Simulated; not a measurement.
Results of a calculation; reference values are marked as such.
All-electron atom: Xe+ in [Kr] 4d10 5s2 5p5.

Code: a radial shooting solver on a logarithmic mesh with Libxc functionals. Model: scalar-relativistic Kohn-Sham, PBEsol, spin-polarised, spherical densities, point nucleus; open shells are filled with parallel spins first (spin-orbit coupling, left out, can overturn this in heavy ions).

Energy parts (hartree):
total: -7443.80038
kinetic: 7827.63913
electron-nucleus: -18001.18814
Hartree: 2912.94753
exchange-correlation: -183.19890

Orbitals (lengths in bohr, moments of r in powers of bohr; <r^-3> diverges for s and p1/2):
orbital  occ.  eigenvalue (hartree)  <r^-3>
1s up       1             -1262.959       -
1s down     1             -1262.957       -
2s up       1             -196.8793       -
2s down     1             -196.8786       -
2p up       3             -176.7216    6166
2p down     3             -176.7203    6166
3s up       1             -40.55697       -
3s down     1             -40.55566       -
3p up       3             -34.04777    1190
3p down     3             -34.04629    1190
3d up       5             -24.38952   163.9
3d down     5             -24.38811   163.9
4s up       1              -7.61707       -
4s down     1              -7.61419       -
4p up       3              -5.55495   238.5
4p down     3              -5.55193   238.6
4d up       5              -2.55036   25.32
4d down     5              -2.54579   25.37
5s up       1              -1.08205       -
5s down     1              -1.05710       -
5p up       3              -0.63763   26.99
5p down     2              -0.61219   26.91

The highest occupied level is 5p down at -16.659 eV. The density falls to 0.001 e/bohr^3 at r = 4.11 bohr.

The calculation behind this took 0.33 s of wall time on one thread (processor not recorded).
